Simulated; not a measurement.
Task: The table gives one normalised radial function P(r) = r R(r) of Es77+ in [Ar] 3d4 (r in bohr). Calculated with a radial shooting solver on a logarithmic mesh with Libxc functionals: scalar-relativistic Kohn-Sham, PBE, spin-unpolarised, spherical densities, point nucleus.

| r | P |
|---|---|
| 0.00165 | 0.9632 |
| 0.001845 | 1.0130 |
| 0.002048 | 1.0582 |
| 0.002272 | 1.1017 |
| 0.002541 | 1.1454 |
| 0.00282 | 1.1819 |
| 0.003129 | 1.2132 |
| 0.0035 | 1.2394 |
| 0.003883 | 1.2550 |
| 0.004343 | 1.2601 |
| 0.004819 | 1.2517 |
| 0.005348 | 1.2284 |
| 0.005981 | 1.1839 |
| 0.006637 | 1.1218 |
| 0.007423 | 1.0299 |
| 0.008237 | 0.9189 |
| 0.00914 | 0.7813 |
| 0.01022 | 0.6018 |
| 0.01134 | 0.4059 |
| 0.01259 | 0.1825 |
| 0.01408 | -0.0858 |
| 0.01562 | -0.3560 |
| 0.01747 | -0.6617 |
| 0.01939 | -0.9489 |
| 0.02151 | -1.2267 |
| 0.02406 | -1.4977 |
| 0.0267 | -1.7044 |
| 0.02963 | -1.8478 |
| 0.03314 | -1.9085 |
| 0.03677 | -1.8582 |
| 0.04113 | -1.6719 |
| 0.04563 | -1.3676 |
| 0.05063 | -0.9381 |
| 0.05664 | -0.3506 |
| 0.06284 | 0.2829 |
| 0.07029 | 1.0131 |
| 0.07799 | 1.6819 |
| 0.08654 | 2.2841 |
| 0.0968 | 2.7952 |
| 0.1074 | 3.0941 |
| 0.1192 | 3.1960 |
| 0.1333 | 3.0830 |
| 0.1479 | 2.7969 |
| 0.1654 | 2.3486 |
| 0.1836 | 1.8668 |
| 0.2037 | 1.3853 |
| 0.2278 | 0.9251 |
| 0.2528 | 0.5851 |
| 0.2805 | 0.3391 |
| 0.3138 | 0.1692 |
| 0.3482 | 0.0794 |
| 0.3894 | 0.0309 |
| 0.4321 | 0.0112 |

Which n and l does it have? It may be an empty orbital.

Result: n = 3, l = 0: the number of nodes gives n - l - 1 = 2, the rise at small r (about r^(l+1), flatter next to the nucleus through relativity) gives l, and the extent must fit the shell. The curve is that of 3s. 3s: eigenvalue -12591.6 eV, 2 radial nodes at r = 0.0136, 0.0601 bohr, <r> = 0.127 bohr, 90 % of the charge inside 0.186 bohr.

Timing: the run behind this needed 0.07 s of wall time on one thread (processor not recorded).
